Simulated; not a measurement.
The numbers below are computed, except where a source is named.
Am46+, 49 electrons, occupied as [Kr] 4d10 4f3 (the NIST ground configuration).

Level of theory: Dirac Kohn-Sham, PBE, spin-unpolarised, spherical densities, finite nucleus; open shells fill j = l - 1/2 first; Fermi nuclear charge, rms radius 5.9048 fm (a radial shooting solver on a logarithmic mesh with Libxc functionals).

Energy parts (hartree):
part                       energy
total                 -29142.6822
kinetic                36580.8188
electron-nucleus      -72041.4747
Hartree                 6740.6047
exchange-correlation    -422.6310

Orbitals (lengths in bohr, moments of r in powers of bohr; r(max) is where P^2 peaks):
| orbital | occ. | eigenvalue (hartree) | <r^2> | r(max) |
|---|---|---|---|---|
| 1s1/2 | 2 | -4672.445 | 0.0002391 | 0.007664 |
| 2s1/2 | 2 | -944.8121 | 0.003502 | 0.04622 |
| 2p1/2 | 2 | -915.7811 | 0.002391 | 0.03266 |
| 2p3/2 | 4 | -750.5926 | 0.003551 | 0.04198 |
| 3s1/2 | 2 | -296.3097 | 0.02243 | 0.1304 |
| 3p1/2 | 2 | -283.0066 | 0.02005 | 0.1204 |
| 3p3/2 | 4 | -244.1362 | 0.02590 | 0.1386 |
| 3d3/2 | 4 | -223.1402 | 0.01933 | 0.1063 |
| 3d5/2 | 6 | -215.3802 | 0.02086 | 0.1111 |
| 4s1/2 | 2 | -125.6125 | 0.09462 | 0.2825 |
| 4p1/2 | 2 | -119.5618 | 0.09264 | 0.2771 |
| 4p3/2 | 4 | -107.7405 | 0.1128 | 0.3082 |
| 4d3/2 | 4 | -98.25688 | 0.1064 | 0.2923 |
| 4d5/2 | 6 | -95.94764 | 0.1120 | 0.3006 |
| 4f5/2 | 3 | -84.31575 | 0.09261 | 0.2447 |
| 4f7/2 | 0 | -83.61760 | 0.09482 | 0.2481 |
| 5s1/2 | 0 | -68.30448 | 0.2971 | 0.5245 |
| 5p1/2 | 0 | -65.45772 | 0.3015 | 0.5271 |
| 5p3/2 | 0 | -60.77898 | 0.3497 | 0.5721 |

The highest occupied level is 4f5/2 at -2294.3 eV. Summed over all electrons, <r^2> = 2.618 bohr^2, which gives a Langevin (diamagnetic) susceptibility term of -2.07 x 10^-6 cm^3/mol. For comparison, the ionisation energy in NIST's Atomic Spectra Database is 2320 eV (theoretical). In exact Kohn-Sham theory the highest level is minus the ionisation energy; the functional's error, spin-orbit coupling or QED terms that a run lacks, the filling of open shells and the uncertainty of a tabulated value can all part the two. The electron density at the nucleus is 7.871e+06 e/bohr^3.

Beside tabulated values, note that spin-unpolarised runs miss the spin-polarisation part of the exchange energy of open shells.

The run behind this took 0.1 s on one thread (processor not recorded).
